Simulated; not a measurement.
Input (B3LYP-D3(BJ)/def2-TZVP):

Input:
```yaml
crystal:
  periodic: [false, false, false]
  atoms:
    - {symbol: C, position_ang: [2.21559023, -0.38130614, 0.30800881]}
    - {symbol: C, position_ang: [1.30363292, -0.04768536, -0.57743288]}
    - {symbol: C, position_ang: [0.25392183, 0.85397913, -0.66725526]}
    - {symbol: C, position_ang: [-1.07496659, 0.66548866, -0.40655517]}
    - {symbol: C, position_ang: [-1.60284559, -0.53722359, 0.31341329]}
    - {symbol: H, position_ang: [2.96730044, -1.15034888, 0.09814346]}
    - {symbol: H, position_ang: [2.33947566, 0.05135483, 1.32643882]}
    - {symbol: H, position_ang: [0.49748367, 1.76268837, -1.23529730]}
    - {symbol: H, position_ang: [-1.81903144, 1.36793058, -0.77900587]}
    - {symbol: H, position_ang: [-2.19481377, -0.26895974, 1.20335221]}
    - {symbol: H, position_ang: [-2.25675323, -1.16318437, -0.31766108]}
    - {symbol: H, position_ang: [-0.76527838, -1.15275178, 0.63813812]}
basis:
  gaussian:
    orbitals: def2-TZVP
hamiltonian:
  xc: b3lyp
  dispersion: d3bj
total_charge: -1
relax: {f_tol: 0.002, max_steps: 150}
```

Output:

```
WARN dft: RAYON_NUM_THREADS=4 ignored (pool sized by the plan → 4); use --threads N
Functional definition: B3LYP
integrals: 0.10 GiB planned
1208 factors; their error is unknown
mean field: 0.99 GiB planned
mean field evaluation 1: about -5291.0564 eV, gradient 5.6e1 eV
mean field evaluation 2: about -5284.4908 eV, gradient 7.3e1 eV
mean field evaluation 4: about -5298.9697 eV, gradient 6.4e0 eV
mean field evaluation 8: about -5299.0662 eV, gradient 1.7e-1 eV
mean field evaluation 16: about -5299.0491 eV, gradient 7.2e-3 eV
mean field -5299.04914438 eV, -194.7364642315 hartree, gradient 1.1e-5 eV, S^2 0.000000; 0 other end points of the search recorded, 0 dependent functions left out
the calculation of the forces begins
reference -5299.04943013 eV, -194.7364747327 hartree; 19, 19 occupied and 178, 178 virtual orbitals, 1208 factors
relax step   1: F+E_penalty+E_count = -5299.44023262 eV  Δ(F+E_penalty+E_count) = +0.000e0 eV  max|allowed force component| = 6.438e-1 eV/Å  Δτ_max = 0.0000 Å  (32 SCF iters, accepted)
these checks for a lower state are left out or cut short: starts, cluster_reference, orbital_swaps, neighbouring_geometries, increment
integrals: 0.10 GiB planned
1208 factors; their error is unknown
mean field: 0.99 GiB planned
mean field -5299.08379215 eV, -194.7377375137 hartree, gradient 2.0e-5 eV, S^2 0.000000; 0 other end points of the search recorded, 0 dependent functions left out
the calculation of the forces begins
reference -5299.08407704 eV, -194.7377479829 hartree; 19, 19 occupied and 178, 178 virtual orbitals, 1208 factors
relax step   2: F+E_penalty+E_count = -5299.47351971 eV  Δ(F+E_penalty+E_count) = -3.329e-2 eV  max|allowed force component| = 6.270e-1 eV/Å  Δτ_max = 0.1130 Å  (34 SCF iters, accepted)
these checks for a lower state are left out or cut short: starts, cluster_reference, orbital_swaps, neighbouring_geometries, increment
integrals: 0.10 GiB planned
1208 factors; their error is unknown
mean field: 0.99 GiB planned
mean field evaluation 32: about -5299.1036 eV, gradient 3.5e-4 eV
mean field -5299.10356973 eV, -194.7384643261 hartree, gradient 1.7e-5 eV, S^2 0.000000; 0 other end points of the search recorded, 0 dependent functions left out
the calculation of the forces begins
reference -5299.10385505 eV, -194.7384748117 hartree; 19, 19 occupied and 178, 178 virtual orbitals, 1208 factors
relax step   3: F+E_penalty+E_count = -5299.49309613 eV  Δ(F+E_penalty+E_count) = -1.958e-2 eV  max|allowed force component| = 3.278e-1 eV/Å  Δτ_max = 0.0372 Å  (33 SCF iters, accepted)
these checks for a lower state are left out or cut short: starts, cluster_reference, orbital_swaps, neighbouring_geometries, increment
integrals: 0.10 GiB planned
1208 factors; their error is unknown
mean field: 0.99 GiB planned
mean field -5299.11378499 eV, -194.7388397301 hartree, gradient 1.8e-5 eV, S^2 0.000000; 0 other end points of the search recorded, 0 dependent functions left out
the calculation of the forces begins
reference -5299.11406994 eV, -194.7388502016 hartree; 19, 19 occupied and 178, 178 virtual orbitals, 1208 factors
relax step   4: F+E_penalty+E_count = -5299.50377790 eV  Δ(F+E_penalty+E_count) = -1.068e-2 eV  max|allowed force component| = 2.105e-1 eV/Å  Δτ_max = 0.0316 Å  (33 SCF iters, accepted)
these checks for a lower state are left out or cut short: starts, cluster_reference, orbital_swaps, neighbouring_geometries, increment
integrals: 0.10 GiB planned
1208 factors; their error is unknown
mean field: 0.99 GiB planned
mean field -5299.12186548 eV, -194.7391366825 hartree, gradient 2.1e-5 eV, S^2 0.000000; 0 other end points of the search recorded, 0 dependent functions left out
the calculation of the forces begins
reference -5299.12214979 eV, -194.7391471309 hartree; 19, 19 occupied and 178, 178 virtual orbitals, 1208 factors
relax step   5: F+E_penalty+E_count = -5299.51365159 eV  Δ(F+E_penalty+E_count) = -9.874e-3 eV  max|allowed force component| = 1.598e-1 eV/Å  Δτ_max = 0.0776 Å  (32 SCF iters, accepted)
these checks for a lower state are left out or cut short: starts, cluster_reference, orbital_swaps, neighbouring_geometries, increment
integrals: 0.10 GiB planned
1208 factors; their error is unknown
[...]
reference -5299.13309984 eV, -194.7395495378 hartree; 19, 19 occupied and 178, 178 virtual orbitals, 1208 factors
relax step  40: F+E_penalty+E_count = -5299.52602456 eV  Δ(F+E_penalty+E_count) = -6.392e-4 eV  max|allowed force component| = 3.237e-2 eV/Å  Δτ_max = 0.0266 Å  (34 SCF iters, accepted)
these checks for a lower state are left out or cut short: starts, cluster_reference, orbital_swaps, neighbouring_geometries, increment
integrals: 0.10 GiB planned
1208 factors; their error is unknown
mean field: 0.99 GiB planned
mean field -5299.13146632 eV, -194.7394895068 hartree, gradient 2.0e-5 eV, S^2 0.000000; 0 other end points of the search recorded, 0 dependent functions left out
the calculation of the forces begins
reference -5299.13175069 eV, -194.7394999572 hartree; 19, 19 occupied and 178, 178 virtual orbitals, 1208 factors
relax step  41: F+E_penalty+E_count = -5299.52469734 eV  Δ(F+E_penalty+E_count) = +1.327e-3 eV  max|allowed force component| = 6.439e-2 eV/Å  Δτ_max = 0.0309 Å  (33 SCF iters, rejected (line search))
these checks for a lower state are left out or cut short: starts, cluster_reference, orbital_swaps, neighbouring_geometries, increment
integrals: 0.10 GiB planned
1208 factors; their error is unknown
mean field: 0.99 GiB planned
mean field -5299.13289745 eV, -194.7395421002 hartree, gradient 2.0e-5 eV, S^2 0.000000; 0 other end points of the search recorded, 0 dependent functions left out
the calculation of the forces begins
reference -5299.13318193 eV, -194.7395525544 hartree; 19, 19 occupied and 178, 178 virtual orbitals, 1208 factors
relax step  42: F+E_penalty+E_count = -5299.52617967 eV  Δ(F+E_penalty+E_count) = -1.551e-4 eV  max|allowed force component| = 1.797e-2 eV/Å  Δτ_max = 0.0117 Å  (34 SCF iters, accepted)
these checks for a lower state are left out or cut short: starts, cluster_reference, orbital_swaps, neighbouring_geometries, increment
integrals: 0.10 GiB planned
1208 factors; their error is unknown
mean field: 0.99 GiB planned
mean field -5299.13312286 eV, -194.7395503836 hartree, gradient 2.0e-5 eV, S^2 0.000000; 0 other end points of the search recorded, 0 dependent functions left out
the calculation of the forces begins
reference -5299.13340719 eV, -194.7395608327 hartree; 19, 19 occupied and 178, 178 virtual orbitals, 1208 factors
relax step  43: F+E_penalty+E_count = -5299.52634279 eV  Δ(F+E_penalty+E_count) = -1.631e-4 eV  max|allowed force component| = 1.628e-2 eV/Å  Δτ_max = 0.0202 Å  (33 SCF iters, accepted)
these checks for a lower state are left out or cut short: starts, cluster_reference, orbital_swaps, neighbouring_geometries, increment
integrals: 0.10 GiB planned
1208 factors; their error is unknown
mean field: 0.99 GiB planned
mean field evaluation 320: about -5299.1332 eV, gradient 7.5e-3 eV
mean field -5299.13323181 eV, -194.7395543875 hartree, gradient 2.0e-5 eV, S^2 0.000000; 0 other end points of the search recorded, 0 dependent functions left out
the calculation of the forces begins
reference -5299.13351591 eV, -194.7395648281 hartree; 19, 19 occupied and 178, 178 virtual orbitals, 1208 factors
relax step  44: F+E_penalty+E_count = -5299.52644859 eV  Δ(F+E_penalty+E_count) = -1.058e-4 eV  max|allowed force component| = 9.727e-3 eV/Å  Δτ_max = 0.0263 Å  (33 SCF iters, accepted)
these checks for a lower state are left out or cut short: starts, cluster_reference, orbital_swaps, neighbouring_geometries, increment
integrals: 0.10 GiB planned
1208 factors; their error is unknown
mean field: 0.99 GiB planned
mean field -5299.13331199 eV, -194.7395573341 hartree, gradient 2.0e-5 eV, S^2 0.000000; 0 other end points of the search recorded, 0 dependent functions left out
the calculation of the forces begins
reference -5299.13359598 eV, -194.7395677704 hartree; 19, 19 occupied and 178, 178 virtual orbitals, 1208 factors
relax step  45: F+E_penalty+E_count = -5299.52647783 eV  Δ(F+E_penalty+E_count) = -2.924e-5 eV  max|allowed force component| = 4.780e-3 eV/Å  Δτ_max = 0.0131 Å  (34 SCF iters, accepted)
these checks for a lower state are left out or cut short: starts, cluster_reference, orbital_swaps, neighbouring_geometries, increment
integrals: 0.10 GiB planned
1208 factors; their error is unknown
mean field: 0.99 GiB planned
mean field -5299.13333583 eV, -194.7395582103 hartree, gradient 2.0e-5 eV, S^2 0.000000; 0 other end points of the search recorded, 0 dependent functions left out
the calculation of the forces begins
reference -5299.13361975 eV, -194.7395686440 hartree; 19, 19 occupied and 178, 178 virtual orbitals, 1208 factors
relax step  46: F+E_penalty+E_count = -5299.52647710 eV  Δ(F+E_penalty+E_count) = +7.298e-7 eV  max|allowed force component| = 8.821e-3 eV/Å  Δτ_max = 0.0059 Å  (34 SCF iters, rejected (line search))
these checks for a lower state are left out or cut short: starts, cluster_reference, orbital_swaps, neighbouring_geometries, increment
integrals: 0.10 GiB planned
1208 factors; their error is unknown
mean field: 0.99 GiB planned
mean field -5299.13332575 eV, -194.7395578397 hartree, gradient 2.0e-5 eV, S^2 0.000000; 0 other end points of the search recorded, 0 dependent functions left out
the calculation of the forces begins
reference -5299.13360968 eV, -194.7395682741 hartree; 19, 19 occupied and 178, 178 virtual orbitals, 1208 factors
relax step  47: F+E_penalty+E_count = -5299.52648730 eV  Δ(F+E_penalty+E_count) = -9.465e-6 eV  max|allowed force component| = 4.174e-3 eV/Å  Δτ_max = 0.0029 Å  (35 SCF iters, accepted)
these checks for a lower state are left out or cut short: starts, cluster_reference, orbital_swaps, neighbouring_geometries, increment
integrals: 0.10 GiB planned
1208 factors; their error is unknown
mean field: 0.99 GiB planned
mean field -5299.13329375 eV, -194.7395566638 hartree, gradient 2.0e-5 eV, S^2 0.000000; 0 other end points of the search recorded, 0 dependent functions left out
the calculation of the forces begins
reference -5299.13357771 eV, -194.7395670993 hartree; 19, 19 occupied and 178, 178 virtual orbitals, 1208 factors
relax step  48: F+E_penalty+E_count = -5299.52647520 eV  Δ(F+E_penalty+E_count) = +1.209e-5 eV  max|allowed force component| = 1.201e-2 eV/Å  Δτ_max = 0.0037 Å  (35 SCF iters, rejected (line search))
these checks for a lower state are left out or cut short: starts, cluster_reference, orbital_swaps, neighbouring_geometries, increment
integrals: 0.10 GiB planned
1208 factors; their error is unknown
mean field: 0.99 GiB planned
mean field evaluation 352: about -5299.1515 eV, gradient 3.7e-4 eV
mean field -5299.13333507 eV, -194.7395581824 hartree, gradient 2.0e-5 eV, S^2 0.000000; 0 other end points of the search recorded, 0 dependent functions left out
the calculation of the forces begins
reference -5299.13361901 eV, -194.7395686169 hartree; 19, 19 occupied and 178, 178 virtual orbitals, 1208 factors
relax step  49: F+E_penalty+E_count = -5299.52648894 eV  Δ(F+E_penalty+E_count) = -1.648e-6 eV  max|allowed force component| = 4.383e-3 eV/Å  Δτ_max = 0.0018 Å  (35 SCF iters, accepted)
these checks for a lower state are left out or cut short: starts, cluster_reference, orbital_swaps, neighbouring_geometries, increment
integrals: 0.10 GiB planned
1208 factors; their error is unknown
mean field: 0.99 GiB planned
mean field -5299.13336556 eV, -194.7395593028 hartree, gradient 2.0e-5 eV, S^2 0.000000; 0 other end points of the search recorded, 0 dependent functions left out
the calculation of the forces begins
reference -5299.13364952 eV, -194.7395697380 hartree; 19, 19 occupied and 178, 178 virtual orbitals, 1208 factors
relax step  50: F+E_penalty+E_count = -5299.52647934 eV  Δ(F+E_penalty+E_count) = +9.602e-6 eV  max|allowed force component| = 1.384e-2 eV/Å  Δτ_max = 0.0025 Å  (35 SCF iters, rejected (line search))
these checks for a lower state are left out or cut short: starts, cluster_reference, orbital_swaps, neighbouring_geometries, increment
integrals: 0.10 GiB planned
1208 factors; their error is unknown
mean field: 0.99 GiB planned
mean field -5299.13333423 eV, -194.7395581512 hartree, gradient 2.0e-5 eV, S^2 0.000000; 0 other end points of the search recorded, 0 dependent functions left out
the calculation of the forces begins
reference -5299.13361817 eV, -194.7395685861 hartree; 19, 19 occupied and 178, 178 virtual orbitals, 1208 factors
relax step  51: F+E_penalty+E_count = -5299.52649168 eV  Δ(F+E_penalty+E_count) = -2.740e-6 eV  max|allowed force component| = 3.716e-4 eV/Å  Δτ_max = 0.0008 Å  (35 SCF iters, accepted)
integrals: 0.10 GiB planned
1208 factors; their error is unknown
mean field: 0.99 GiB planned
mean field evaluation 384: about -5299.1509 eV, gradient 5.2e-1 eV
mean field -5299.13333423 eV, -194.7395581512 hartree, gradient 2.0e-5 eV, S^2 0.000000; 1 other end points of the search recorded, 0 dependent functions left out
the calculation of the forces begins
reference -5299.13361817 eV, -194.7395685861 hartree; 19, 19 occupied and 178, 178 virtual orbitals, 1208 factors
Total energy: -5299.52677563 eV, -194.7540168561 hartree
Atom 0 at     2.191867    -0.285598     0.405662 Å, force     0.000014    -0.000302    -0.000190 eV/Å
Atom 1 at     1.322944    -0.179261    -0.599583 Å, force    -0.000198     0.000372    -0.000195 eV/Å
Atom 2 at     0.274097     0.758164    -0.741611 Å, force     0.000061    -0.000216     0.000106 eV/Å
Atom 3 at    -1.046738     0.642450    -0.415702 Å, force    -0.000179    -0.000041     0.000092 eV/Å
Atom 4 at    -1.606278    -0.577860     0.256484 Å, force     0.000121     0.000299    -0.000235 eV/Å
Atom 5 at     2.981936    -1.042499     0.421254 Å, force     0.000194    -0.000131     0.000046 eV/Å
Atom 6 at     2.188525     0.364105     1.299649 Å, force    -0.000190     0.000235     0.000113 eV/Å
Atom 7 at     0.547324     1.662417    -1.296058 Å, force     0.000227     0.000083     0.000107 eV/Å
Atom 8 at    -1.742387     1.415582    -0.728379 Å, force    -0.000013    -0.000019    -0.000100 eV/Å
Atom 9 at    -1.556241    -0.551288     1.355354 Å, force     0.000052     0.000099     0.000161 eV/Å
Atom 10 at    -2.659631    -0.743286    -0.005151 Å, force    -0.000015    -0.000182     0.000061 eV/Å
Atom 11 at    -1.031701    -1.462945    -0.047632 Å, force    -0.000073    -0.000195     0.000034 eV/Å
Dipole moment:    -0.582512     0.171059     0.218753 e Å
```
